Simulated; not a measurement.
Reactions of `CS[SiH2][SiH3]`.

Gas-phase electronic energies from the program, PBE0-D4/def2-TZVP geometries. CCSD(T)/CBS adds triple-zeta CCSD(T) − MP2 to the extrapolated MP2 energy (def2 sets, frozen cores). This one scheme is used for every species. DFT in def2-TZVPP. For Ge outer-core shells are correlated without core-valence functions, which leaves a few kJ/mol of doubt a bond. Scalar relativity is left out up to krypton. Each species was taken in one conformer, which may not be the lowest. Close contacts that the SMILES don't draw, and that count in the energies: Al···N 2.27 Å in `BNC[CH2][AlH2]`; Al···S 2.49 Å in `CSC[CH2][AlH2]`.

```tsv
reaction	CCSD(T)/CBS(def2) (kJ/mol)
`CS[SiH2][SiH3]` + `[NH2][GeH3]` → `[SiH3][SiH2][NH][GeH3]` + CH₃SH	6
`CS[SiH2][SiH3]` + H₂ → `CS[SiH3]` + SiH₄	-16
`CS[SiH2][SiH3]` + H₂ → disilane + CH₃SH	?
`CS[SiH2][SiH3]` + `O=C([SiH3])S` → `O=C([SiH3])S[SiH3]` + `CS[SiH3]`	?
`CS[SiH2][SiH3]` + `CCS` → `CCS[SiH3]` + `CS[SiH3]`	-51
`CS[SiH2][SiH3]` + `C[N]1[CH2][AlH]1` → `CS[SiH3]` + `C[N]1[AlH][CH]1[SiH3]`	?
`CS[SiH2][SiH3]` + `S[SiH]1BN1` → `[SiH3][SiH]1BN1` + `CS[SiH2]S`	-1
`CS[SiH2][SiH3]` + `BNC[CH2][AlH2]` → `BN[SiH2][SiH3]` + `CSC[CH2][AlH2]`	-23
`CS[SiH2][SiH3]` + `[SiH3][SiH2]O[SiH2]S` → `CS[SiH2][SiH2]S` + `[SiH3]O[SiH2][SiH3]`	10
`CS[SiH2][SiH3]` + `CSS[SiH3]` → `CSS[SiH2][SiH3]` + `CS[SiH3]`	-1
```

Problem. Fill in the missing values. (An estimate is asked.)

Solution. Computed: `CS[SiH2][SiH3]` + H₂ → disilane + CH₃SH: +37.6 kJ/mol; `CS[SiH2][SiH3]` + `O=C([SiH3])S` → `O=C([SiH3])S[SiH3]` + `CS[SiH3]`: -58.6 kJ/mol; `CS[SiH2][SiH3]` + `C[N]1[CH2][AlH]1` → `CS[SiH3]` + `C[N]1[AlH][CH]1[SiH3]`: -2.5 kJ/mol.

Largest T1 diagnostic: 0.017, for `O=C([SiH3])S`.

Wall-clock times of runs on species here (2 to 14 atoms): PBE0-D4/def2-TZVPP single point (25 runs), 0.05 to 10 s each; PBE0-D4/def2-TZVP vibrational analysis (18 runs), 0.15 s to 6.6 min each. They ran on 2 to 4 threads of various AMD EPYC, Arm Neoverse and Intel Xeon processors (where recorded). Some hosts were shared with other jobs. The program was a development build.
